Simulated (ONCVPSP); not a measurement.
**Ac ONCV: all-electron and pseudo phase curves**

Ac, optimised norm-conserving Vanderbilt (ONCV), made with ONCVPSP 4.0.1 (PBE, scalar-relativistic). Core [Xe] 4f14, reference 5d10 6s2 6p6 6d1 7s2. Waves: 6s+7s: rc 2.35 bohr, ncon 4, nbas 7, qcut 5.6 1/bohr, 2 projectors; 6p: rc 2.90 bohr, ncon 4, nbas 9, qcut 5.5 1/bohr, 2 projectors, debl 0.5 Ha; 5d+6d: rc 1.30 bohr, ncon 4, nbas 9, qcut 12.9 1/bohr, 2 projectors; f scattering state at 0.17 Ha: rc 2.35 bohr, ncon 4, nbas 7, qcut 4.3 1/bohr, 3 projectors, debl 0.5 Ha. Local part: polynomial inside 0.80 bohr (lpopt 5, dvloc0 0 Ha). Core correction: Teter function fitted to the true core (icmod 2), fcfact 0.45.

In the p channel the program set the typed energies aside and used -0.739, 0.250 Ha. In the f channel the program set the typed energies aside and used 0.001, 0.501, 1.001 Ha.

The phase is arctan(r·R′/R) of the radial function R(r), unwrapped; energies in Ha, scanned from -4 to 5 Ha. A pole is an energy at which the radial function vanishes at the test radius. The pseudo phase is shifted by a multiple of π to meet the all-electron one at the reference energy, and phase errors are pseudo minus all-electron; the curves can meet again beyond the range given. Levels narrower than the energy grid can be missing from the lists of poles. Where the grid stepped over a known ghost or core level, its pole and its step of π were put in at the level’s energy.

```json
{"channel": "s", "radius (bohr)": "2.38", "reference energy (Ha)": "-0.14", "poles, all-electron": "-1.16, 3.91", "poles, pseudo": "-1.16, -0.57, 3.91", "unbroken range about the reference energy with phases within 0.05 rad": "above -0.6", "phase error 1 Ha above the reference energy (rad)": "+0.004"}
{"channel": "p", "radius (bohr)": "2.94", "reference energy (Ha)": "-0.74", "poles, all-electron": "-0.53, 2.63", "poles, pseudo": "-0.53, 2.48, 3.84", "unbroken range about the reference energy with phases within 0.05 rad": "below 2.9", "phase error 1 Ha above the reference energy (rad)": "+0.000"}
{"channel": "d", "radius (bohr)": "1.32", "reference energy (Ha)": "-0.08", "poles, all-electron": "-1.45", "poles, pseudo": "-1.45", "unbroken range about the reference energy with phases within 0.05 rad": "the whole range", "phase error 1 Ha above the reference energy (rad)": "-0.000"}
{"channel": "f", "radius (bohr)": "2.38", "reference energy (Ha)": "0.00", "poles, all-electron": "0.33, 3.85", "poles, pseudo": "0.33, 2.21, 4.24", "unbroken range about the reference energy with phases within 0.05 rad": "below 2.1", "phase error 1 Ha above the reference energy (rad)": "+0.000"}
```

Note: ghosts flagged at negative energy: s at -741.9 eV, s at -15.6 eV, p at -382.9 eV, f at -287.8 eV; GHOST(+) flagged for f at 60.9 eV. A true bound ghost makes a file unfit for plane-wave use.

Phases in the d channel:

```tsv
E (Ha)	all-electron	pseudo
-3.98	-0.413	-0.413
-3.50	-0.955	-0.955
-3.02	-1.237	-1.237
-2.54	-1.391	-1.391
-2.06	-1.488	-1.488
-1.58	-1.556	-1.556
-1.10	-1.609	-1.609
-0.62	-1.654	-1.654
-0.14	-1.695	-1.695
0.34	-1.736	-1.736
0.82	-1.778	-1.778
1.30	-1.826	-1.826
1.78	-1.882	-1.882
2.26	-1.952	-1.953
2.74	-2.047	-2.048
3.22	-2.184	-2.185
3.70	-2.394	-2.398
4.18	-2.727	-2.735
4.66	-3.189	-3.204
```

The ONCVPSP run behind this took 4.8 s of wall time on one thread (processor not recorded).
